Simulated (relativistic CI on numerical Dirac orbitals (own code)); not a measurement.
**Inner-shell lines of Ba²²⁺**

These numbers are calculated, not measured: Dirac-Coulomb-Breit CI, KLI orbitals optimised for each configuration, QED by a radiative potential, unscaled Slater integrals (own radial code, finite nucleus).

Configurations in the expansion (outside the closed core [Ne] 3s2 3d10): 3p⁶4s²4p⁴, 3p⁵4s²4p⁴4d, 3p⁵4s²4p⁴5s, 3p⁵4s²4p⁴5d, 3p⁶4s4p⁵, 3p⁵4s4p⁵5d, 3p⁵4s4p⁵5s. Levels of other configurations are missing.

The table holds the strongest lines. The upper levels have an inner-shell vacancy. Auger decay, open to those above the ionisation limit, is not computed, and radiative decays to configurations outside the model are missing too. Absolute energies can be off by a few tenths of a per cent, so close lines can change order. LS names give the leading component, which can be well under half, for lower levels too. Brackets number the levels in order of energy.

| λ (Å) | Upper | Lower | A (s⁻¹) | gA (s⁻¹) |
| --- | --- | --- | --- | --- |
| 11.7327 | 3p⁵4s²4p⁴4d ³P°2 [25] | 3p⁶4s²4p⁴ ³P2 [1] | 5.21e+12 | 2.61e+13 |
| 11.7183 | 3p⁵4s²4p⁴4d ³D°3 [28] | 3p⁶4s²4p⁴ ³P2 [1] | 3.47e+12 | 2.43e+13 |
| 11.6981 | 3p⁵4s²4p⁴4d ³P°1 [30] | 3p⁶4s²4p⁴ ³P2 [1] | 7.11e+12 | 2.13e+13 |
| 11.6943 | 3p⁵4s²4p⁴4d ³D°3 [31] | 3p⁶4s²4p⁴ ³P2 [1] | 9.12e+12 | 6.39e+13 |
| 11.6931 | 3p⁵4s²4p⁴4d ³P°2 [70] | 3p⁶4s²4p⁴ ³P1 [3] | 8.18e+12 | 4.09e+13 |
| 11.6872 | 3p⁵4s²4p⁴4d ¹P°1 [80] | 3p⁶4s²4p⁴ ¹D2 [4] | 7.79e+12 | 2.34e+13 |
| 11.6832 | 3p⁵4s²4p⁴4d ³D°1 [47] | 3p⁶4s²4p⁴ ¹S0 [2] | 9.85e+12 | 2.96e+13 |
| 11.6807 | 3p⁵4s²4p⁴4d ¹F°3 [81] | 3p⁶4s²4p⁴ ¹D2 [4] | 1.16e+13 | 8.15e+13 |
| 11.6657 | 3p⁵4s²4p⁴4d ³D°1 [106] | 3p⁶4s²4p⁴ ³P0 [5] | 9.73e+12 | 2.92e+13 |
| 11.6652 | 3p⁵4s²4p⁴4d ³P°2 [35] | 3p⁶4s²4p⁴ ³P2 [1] | 3.73e+12 | 1.87e+13 |
| 11.661 | 3p⁵4s²4p⁴4d ³D°1 [75] | 3p⁶4s²4p⁴ ³P1 [3] | 1.05e+13 | 3.16e+13 |
| 11.6533 | 3p⁵4s²4p⁴4d ¹D°2 [87] | 3p⁶4s²4p⁴ ¹D2 [4] | 1.11e+13 | 5.55e+13 |
| 10.9586 | 3p⁵4s²4p⁴4d ³P°2 [116] | 3p⁶4s²4p⁴ ³P2 [1] | 5.51e+12 | 2.75e+13 |
| 10.927 | 3p⁵4s²4p⁴4d ¹F°3 [148] | 3p⁶4s²4p⁴ ¹D2 [4] | 6.08e+12 | 4.26e+13 |
| 10.9178 | 3p⁵4s²4p⁴4d ³D°3 [121] | 3p⁶4s²4p⁴ ³P2 [1] | 3.76e+12 | 2.63e+13 |
| 9.36686 | 3p⁵4s²4p⁴5d ³D°3 [210] | 3p⁶4s²4p⁴ ³P2 [1] | 5.19e+12 | 3.64e+13 |
| 9.36609 | 3p⁵4s²4p⁴5d ³P°2 [211] | 3p⁶4s²4p⁴ ³P2 [1] | 4.68e+12 | 2.34e+13 |
| 9.35685 | 3p⁵4s²4p⁴5d ¹P°1 [233] | 3p⁶4s²4p⁴ ¹S0 [2] | 6.45e+12 | 1.93e+13 |
| 9.35087 | 3p⁵4s²4p⁴5d ¹D°2 [292] | 3p⁶4s²4p⁴ ¹D2 [4] | 4.14e+12 | 2.07e+13 |
| 9.33117 | 3p⁵4s²4p⁴5d ³D°1 [332] | 3p⁶4s²4p⁴ ³P0 [5] | 6.75e+12 | 2.03e+13 |

Timing: the calculation behind this took 1.2 s of wall time on one thread (processor not recorded).
